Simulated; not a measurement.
Reactions of C₂H₆SeTe, SMILES `CC([SeH])[TeH]`.

Program: an electronic-structure code. Geometries: PBE0-D4/def2-TZVP. ΔE: electronic, gas phase. CCSD(T)/CBS is the MP2 limit (def2-TZVPP, def2-QZVPP) plus CCSD(T) − MP2 in def2-TZVPP, frozen cores. This one scheme is used for every species. DFT in def2-TZVPP. B3LYP here is the variant with VWN-RPA as its local correlation; programs differ in this. Elements past krypton have def2 core potentials. For As, Ga, Se, Te outer-core shells are correlated without core-valence functions, which leaves a few kJ/mol of doubt a bond. Scalar relativity is left out up to krypton. One conformer a species, not always the lowest.

```json
{"reaction": "`CC([SeH])[TeH]` + `FBF` → `FB(F)[SeH]` + `CC[TeH]`", "B3LYP-D4 (kcal/mol)": "-22.4"}
{"reaction": "`CC([SeH])[TeH]` + `C[SiH]1CO1` → `C[Si]1([SeH])CO1` + `CC[TeH]`", "B3LYP-D4 (kcal/mol)": "-28.1"}
{"reaction": "`CC([SeH])[TeH]` + `C[SiH2]F` → `F[SiH2]C[TeH]` + `CC[SeH]`", "B3LYP-D4 (kcal/mol)": "-0.5"}
{"reaction": "`CC([SeH])[TeH]` + `CC=C=N` → `CC([SeH])=C=N` + `CC[TeH]`", "B3LYP-D4 (kcal/mol)": "-2.1"}
{"reaction": "`CC([SeH])[TeH]` + `BNC` → `BNC[TeH]` + `CC[SeH]`", "B3LYP-D4 (kcal/mol)": "-1.6"}
{"reaction": "`CC([SeH])[TeH]` + `[F][GaH][F]` → `[F][Ga]([F])[SeH]` + `CC[TeH]`", "B3LYP-D4 (kcal/mol)": "-33.2"}
{"reaction": "`CC([SeH])[TeH]` + `[NH2][GaH2]` → `[NH2][GaH][SeH]` + `CC[TeH]`", "B3LYP-D4 (kcal/mol)": "-36.0"}
{"reaction": "`CC([SeH])[TeH]` + `[Cl][AlH][Cl]` → `[Cl][Al]([Cl])[SeH]` + `CC[TeH]`", "B3LYP-D4 (kcal/mol)": "-38.4"}
{"reaction": "`CC([SeH])[TeH]` + `CC` → `CC[TeH]` + `CC[SeH]`", "B3LYP-D4 (kcal/mol)": "0.0"}
{"reaction": "`CC([SeH])[TeH]` + `N[AsH2]` → `N[AsH][TeH]` + `CC[SeH]`", "B3LYP-D4 (kcal/mol)": "-26.9"}
```

**Question.** Give the CCSD(T)/CBS values in the same order. (Estimate.)

**Answer.** The program gave: -21.3, -27.7, 0.2, -0.5, -0.1, -32.5, -35.6, -38.4, 0.6, -23.5 kcal/mol.

Largest T1 diagnostic: 0.015, for `[F][GaH][F]`.

Wall times of runs on species here (4 to 11 atoms): PBE0-D4/def2-TZVPP single point (22 runs), 0.45 to 16 s each on 2 to 4 threads; MP2/def2-QZVPP single point (16 runs), 4.6 to 67 s each on 2 to 4 threads; CCSD(T)/def2-QZVPP single point (6 runs), 12 s to 4.8 min each on 2 to 4 threads, plus one NVIDIA H100 GPU for one of the runs; PBE0-D4/def2-TZVP vibrational analysis (18 runs), 9 s to 4.3 min each on 2 to 4 threads. They ran on various AMD EPYC, Arm Neoverse and Intel Xeon processors (where recorded). Some hosts and some GPUs were shared with other jobs. The program was a development build.
